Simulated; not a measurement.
Reactions of C2H7ClGe (`[CH3][GeH2][CH2]Cl`).

Gas-phase electronic energies from the program, PBE0-D4/def2-TZVP geometries. CCSD(T)/CBS adds triple-zeta CCSD(T) − MP2 to the extrapolated MP2 energy (def2 sets, frozen cores). This one scheme is used for every species. DFT in def2-TZVPP. def2 core potentials past Kr. For Br, Ge, I outer-core shells are correlated without core-valence functions, which leaves a few kJ/mol of doubt a bond. Scalar relativity is left out up to krypton. Each species was taken in one conformer, which may not be the lowest.

| reaction | ωB97M-V (kJ/mol) |
| --- | --- |
| `[CH3][GeH2][CH2]Cl` + `OC=S` → `[CH3][GeH2][O]C=S` + `CCl` | -55 |
| `[CH3][GeH2][CH2]Cl` + `N[SiH2][SiH](N)O` → `[OH][GeH2][CH2]Cl` + `C[SiH](N)[SiH2]N` | 63 |
| `[CH3][GeH2][CH2]Cl` + `C#CC` → `C#CCCCl` + `[CH3][GeH3]` | 19 |
| `[CH3][GeH2][CH2]Cl` + `C[SiH2]Br` → `C[SiH2][GeH2][CH3]` + `ClCBr` | 139 |
| `[CH3][GeH2][CH2]Cl` + `C#CBN` → `C#[C][GeH2][CH2]Cl` + `CBN` | 21 |
| `[CH3][GeH2][CH2]Cl` + `NBN` → `Cl[CH2][GeH3]` + `CB(N)N` | -6 |
| `[CH3][GeH2][CH2]Cl` + `CCCI` → `C[CH2][GeH2][CH3]` + `ClCCI` | -1 |
| `[CH3][GeH2][CH2]Cl` + `BOC=N` → `N=[CH][GeH2][CH2]Cl` + `BOC` | 73 |
| `[CH3][GeH2][CH2]Cl` + `C#COC=N` → `C#C[O][GeH2][CH3]` + `N=CCCl` | -68 |
| `[CH3][GeH2][CH2]Cl` + NH₃ → `[CH3][GeH2][CH2]N` + HCl | 23 |

Problem. Give the CCSD(T)/CBS values in the same order. (An estimate is asked.)

Solution. The program gave: -55, 65, 21, 139, 22, -5, -2, 69, -69, 25 kJ/mol.

Largest T1 diagnostic: 0.018, for `OC=S`.

Wall times of runs on species here (2 to 15 atoms): PBE0-D4/def2-TZVPP single point (31 runs), 0.2 to 5.5 s each on 2 to 4 threads, plus one NVIDIA H100 GPU for 2 of the runs; PBE0-D4/def2-TZVP vibrational analysis (20 runs), 1.5 s to 2.5 min each on 2 to 4 threads. They ran on various AMD EPYC, Arm Neoverse and Intel Xeon processors (where recorded). Some hosts and some GPUs were shared with other jobs. The program was a development build.
